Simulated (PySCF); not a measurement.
In(H)2(Cl)(OMe2) (C₂H₈ClInO), SMILES COC.[Cl][InH2] (of its parts, which are bonded in the computed structure), neutral, multiplicity 1.

Coordinates come from a PBE-D3(BJ)/def2-SVP optimisation. The def2 effective core potentials stand for the cores of In; spin–orbit coupling is left out.

Method: ωB97X/def2-TZVP (PySCF).

Isolated molecule, no solvent.

```
Item                                                                                                            Result
---------------------------------------------------------------------------------------------  -----------------------
total energy                                                                                        -806.68842 hartree
point group                                                                                                         Cs
highest occupied level                                                                                       -10.08 eV
lowest empty level                                                                                             1.14 eV
orbital gap                                                                                                   11.22 eV
dipole moment                                                                                                   4.11 D
quadrupole, principal values (traceless, Buckingham form, about the centre of nuclear charge)  -12.90, 0.19, 12.71 D·Å
mean static polarisability                                                                       78.7 bohr³ (11.66 Å³)
polarisability, principal values                                                                76.4, 78.6, 81.0 bohr³
```
